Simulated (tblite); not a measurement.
Start geometry of 1,2-benzenedicarbonyl difluoride, `c1c(c(C(F)=O)ccc1)C(F)=O` from a force field or distance geometry (Å):
```
atom  x, y, z in Å
O1     1.8540    2.4099    0.9760
C2     1.7219    1.3882    0.3228
F3     2.8102    0.9378   -0.3270
C4     0.4540    0.6600    0.1786
C5    -0.7342    1.3845    0.3480
C6    -1.9755    0.7798    0.1141
C7    -2.0306   -0.5549   -0.2681
C8    -0.8497   -1.2935   -0.3970
C9     0.3969   -0.7034   -0.1590
C10    1.5780   -1.5696   -0.2125
O11    1.6287   -2.6087   -0.8569
F12    2.6447   -1.2485    0.5248
H13   -0.7034    2.4416    0.6261
H14   -2.8826    1.3560    0.2272
H15   -2.9987   -1.0209   -0.4432
H16   -0.9213   -2.3495   -0.6655
```

What comes out of this run: GFN2-xTB geometry optimisation, gas phase in tblite?

```
atom  x, y, z in Å
O1     1.9558    2.3120    1.0355
C2     1.7152    1.3987    0.3269
F3     2.6507    0.9716   -0.5663
C4     0.4481    0.6557    0.1870
C5    -0.7311    1.3804    0.3412
C6    -1.9573    0.7779    0.1219
C7    -2.0187   -0.5522   -0.2652
C8    -0.8555   -1.2895   -0.4005
C9     0.3837   -0.7013   -0.1600
C10    1.5659   -1.5829   -0.2110
O11    1.7537   -2.5196   -0.9048
F12    2.4750   -1.2617    0.7513
H13   -0.6664    2.4220    0.6169
H14   -2.8645    1.3491    0.2446
H15   -2.9734   -1.0187   -0.4528
H16   -0.8889   -2.3325   -0.6763
```

The energy falls by 5.9 kcal/mol over 34 L-BFGS steps, the largest force on an atom goes from 3.39 to 0.007 eV/Å, and the atoms move by 0.117 Å rms after alignment. The bond that changes most is C10=O11 (acyl halide carbon to carbonyl oxygen), which shortens by 0.043 Å. Bonds longer at the end by more than 0.005 Å: 4 of 16; shorter: 9. Among the angles that change most is F3–C2–C4, from 119.0° to 111.7°. Among the dihedrals that turn most is F3–C2–C4–C5, from -153° to -142°. Rotational constants go from 1200, 1020, 577.0 to 1200, 1027, 600.2 MHz. The orientation of the end geometry is arbitrary; only internal coordinates are fixed.

Hardware: one thread of an Arm Neoverse V2, no GPU (shared host). Cost: 0.21 s.

Its GFN2-xTB frequencies are all real (lowest 29 cm⁻¹). One conformer, not necessarily the lowest. 3 starts were optimised and ended at 0.00, 3.26 and 4.13 kcal/mol (GFN2-xTB); the lowest of these is shown.

The numbers are calculated, not measured.
